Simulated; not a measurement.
Values are calculated unless marked as measured or tabulated.
Nd, 60 electrons, occupied as [Xe] 4f4 6s2 (the NIST ground configuration).

Code: a radial shooting solver on a logarithmic mesh with Libxc functionals. Model: scalar-relativistic Kohn-Sham, HCTH/407, spin-polarised, spherical densities, finite nucleus; open shells are filled with parallel spins first (spin-orbit coupling, left out, can overturn this in heavy ions); Fermi nuclear charge, rms radius 4.9123 fm.

Energy parts (Ry):
| part | energy |
|---|---|
| total | -19258.7410 |
| kinetic | 20492.4164 |
| electron-nucleus | -46770.5613 |
| Hartree | 7476.0944 |
| exchange-correlation | -456.6906 |

Orbitals (lengths in bohr, moments of r in powers of bohr):
| orbital | occ. | eigenvalue (Ry) | <r^4> | <1/r> |
|---|---|---|---|---|
| 1s up | 1 | -3188.782 | 1.529e-06 | 66.01 |
| 1s down | 1 | -3188.782 | 1.529e-06 | 66.01 |
| 2s up | 1 | -516.3504 | 0.0002488 | 15.26 |
| 2s down | 1 | -516.3488 | 0.0002487 | 15.26 |
| 2p up | 3 | -461.8650 | 0.0001830 | 14.39 |
| 2p down | 3 | -461.8640 | 0.0001830 | 14.39 |
| 3s up | 1 | -112.1421 | 0.009922 | 5.563 |
| 3s down | 1 | -112.0509 | 0.009896 | 5.567 |
| 3p up | 3 | -94.93985 | 0.01035 | 5.258 |
| 3p down | 3 | -94.84881 | 0.01032 | 5.262 |
| 3d up | 5 | -71.05063 | 0.008446 | 4.993 |
| 3d down | 5 | -70.98033 | 0.008408 | 4.996 |
| 4s up | 1 | -22.40897 | 0.2516 | 2.328 |
| 4s down | 1 | -22.16955 | 0.2510 | 2.329 |
| 4p up | 3 | -16.76813 | 0.3302 | 2.146 |
| 4p down | 3 | -16.52603 | 0.3294 | 2.146 |
| 4d up | 5 | -8.73961 | 0.5452 | 1.876 |
| 4d down | 5 | -8.49188 | 0.5468 | 1.877 |
| 5s up | 1 | -3.06041 | 8.567 | 0.9050 |
| 5s down | 1 | -2.89758 | 9.123 | 0.8892 |
| 5p up | 3 | -1.69073 | 17.16 | 0.7650 |
| 5p down | 3 | -1.57037 | 18.83 | 0.7466 |
| 6s up | 1 | -0.26019 | 857.8 | 0.2807 |
| 4f up | 4 | -0.25087 | 9.110 | 1.273 |
| 6s down | 1 | -0.24770 | 939.5 | 0.2724 |
| 5d up | 0 | -0.15844 | 392.1 | 0.4228 |
| 5d down | 0 | -0.12384 | 604.1 | 0.3860 |
| 6p up | 0 | -0.10123 | 3208 | 0.1933 |
| 6p down | 0 | -0.09596 | 3593 | 0.1900 |
| 4f down | 0 | -0.03429 | 46.93 | 1.210 |

The highest occupied level is 6s down at -3.370 eV. For comparison, the ionisation energy in NIST's Atomic Spectra Database is 5.525 eV (measured). In exact Kohn-Sham theory the highest level is minus the ionisation energy, but local and semilocal functionals leave it too shallow, through self-interaction and a potential that decays too fast; potentials with the right tail come closer. The spin density at the nucleus is 3.043 e/bohr^3 (1s 0.014, 2s -0.351, 3s -7.386, 4s 0.080, 5s 9.273, 6s 1.414). The density falls to 0.001 e/bohr^3 at r = 5.32 bohr. Summed over all electrons, <r^2> = 89.58 bohr^2, which gives a Langevin (diamagnetic) susceptibility term of -71 x 10^-6 cm^3/mol. The electron density at the nucleus is 4.718e+05 e/bohr^3 (large components only).

Cost: the run behind this took 0.38 s (wall time) on one thread (processor not recorded).
